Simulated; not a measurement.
Reactions of `C=CC[SiH2]F`.

Computed with an electronic-structure code on PBE0-D4/def2-TZVP structures; ΔE is electronic, products minus reactants. CCSD(T)/CBS is the MP2 limit (def2-TZVPP, def2-QZVPP) plus CCSD(T) − MP2 in def2-TZVPP, frozen cores. This one scheme is used for every species. Elements past krypton have def2 core potentials. For I, Sb, Sn outer-core shells are correlated without core-valence functions, which leaves a few kJ/mol of doubt a bond. One conformer a species, not always the lowest.

```json
{"reaction": "`C=CC[SiH2]F` + `[SnH3][CH]1C[SiH2]1` → `F[SiH2]C1C[SiH2]1` + `C=C[CH2][SnH3]`", "HF/CBS(def2) (eV)": "-0.12", "CCSD(T)/CBS(def2) (eV)": "-0.11"}
{"reaction": "`C=CC[SiH2]F` + H₂S → `F[SiH2]CS` + ethylene", "HF/CBS(def2) (eV)": "0.25", "CCSD(T)/CBS(def2) (eV)": "0.26"}
{"reaction": "`C=CC[SiH2]F` + `[SiH3][SiH2]Cl` → `C=CC[SiH](F)Cl` + disilane", "HF/CBS(def2) (eV)": "-0.17", "CCSD(T)/CBS(def2) (eV)": "-0.22"}
{"reaction": "`C=CC[SiH2]F` + `FC1C=NC1` → `F[SiH2]C1C=NC1` + `C=CCF`", "HF/CBS(def2) (eV)": "0.04", "CCSD(T)/CBS(def2) (eV)": "0.03"}
{"reaction": "`C=CC[SiH2]F` + `O[SiH](F)F` → `F[SiH2]O[SiH](F)F` + propene", "HF/CBS(def2) (eV)": "-1.59", "CCSD(T)/CBS(def2) (eV)": "-1.29"}
{"reaction": "`C=CC[SiH2]F` + `NC(F)O[SiH3]` → `NC(F)O[SiH2]F` + `C=CC[SiH3]`", "HF/CBS(def2) (eV)": "-0.16", "CCSD(T)/CBS(def2) (eV)": "-0.15"}
{"reaction": "`C=CC[SiH2]F` + `[SbH2][I]` → `F[SiH2][SbH2]` + `C=CCI`", "HF/CBS(def2) (eV)": "1.29", "CCSD(T)/CBS(def2) (eV)": "1.08"}
{"reaction": "`C=CC[SiH2]F` + `O=CN[SiH3]` → `C=CN([SiH3])C=O` + `C[SiH2]F`", "HF/CBS(def2) (eV)": "0.16", "CCSD(T)/CBS(def2) (eV)": "0.09"}
{"reaction": "`C=CC[SiH2]F` → `C[Si@H]1C[C@H]1F`", "HF/CBS(def2) (eV)": "2.81", "CCSD(T)/CBS(def2) (eV)": "2.47"}
{"reaction": "`C=CC[SiH2]F` + `N[SiH](O)F` → `O[SiH](F)N[SiH2]F` + propene", "HF/CBS(def2) (eV)": "-0.88", "CCSD(T)/CBS(def2) (eV)": "-0.76"}
```

Largest T1 diagnostic: 0.015, for `O=CN[SiH3]`.

Wall-clock times of runs on species here (3 to 13 atoms): PBE0-D4/def2-TZVPP single point (28 runs), 0.25 to 4.6 s each on 2 to 4 threads, plus one NVIDIA H100 GPU for 2 of the runs; PBE0-D4/def2-TZVP vibrational analysis (19 runs), 2.9 s to 13 min each on 2 to 4 threads, plus one NVIDIA H100 GPU for one of the runs. They ran on various AMD EPYC and Arm Neoverse processors (where recorded). Some hosts and some GPUs were shared with other jobs. The program was a development build.
